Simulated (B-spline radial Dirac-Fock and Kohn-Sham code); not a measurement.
Neutral dubnium: differential elastic cross section for positrons at 998 eV

The computed values come from a radial finite-basis atomic code: relativistic (Dirac) partial waves in the static field of the Dirac-Fock atom, without polarisation or absorption potentials.

The run's input, task.json:

```json
{"items": [{
  "Z": 105,
  "q": 0,
  "cfg": [[1, 0, 2], [2, 0, 2], [2, 1, 6], [3, 0, 2], [3, 1, 6], [3, 2, 10], [4, 0, 2], [4, 1, 6], [4, 2, 10], [4, 3, 14], [5, 0, 2], [5, 1, 6], [5, 2, 10], [5, 3, 14], [6, 0, 2], [6, 1, 6], [6, 2, 3], [7, 0, 2]],
  "A": 268,
  "rrms": 5.9599,
  "do": "elastic",
  "energies": [[998.0, 1]],
  "theta": [5, 10, 15, 20, 25, 30, 35, 40, 45, 50, 55, 60, 65, 70, 75, 80, 85, 90, 95, 100, 105, 110, 115, 120, 125, 130, 135, 140, 145, 150, 155, 160, 165, 170, 175]
}]}
```

Command: `python xray2_run.py task.json out`

```csv
θ (°),dσ/dΩ (Å²/sr)
5,26.0
10,5.93
15,1.89
20,0.833
25,0.461
30,0.292
35,0.199
40,0.142
45,0.106
50,0.0813
55,0.0642
60,0.0518
65,0.0427
70,0.0357
75,0.0304
80,0.0262
85,0.0228
90,0.0201
95,0.0179
100,0.0160
105,0.0145
110,0.0133
115,0.0122
120,0.0113
125,0.0106
130,0.00994
135,0.00940
140,0.00895
145,0.00858
150,0.00826
155,0.00801
160,0.00781
165,0.00766
170,0.00755
175,0.00749
```

The total elastic cross section is 3.10 Å², the first transport cross section 0.297 Å² and the second, weighted with (3/2) sin²θ, 0.537 Å². The mean deflection is ⟨1 − cos θ⟩ = 0.0957, and 2.5 % of the collisions scatter beyond 90°.

Phase shifts modulo π (rad) for κ = −1 to −5: 1.360, -0.557, 0.364, 1.045, 1.546.
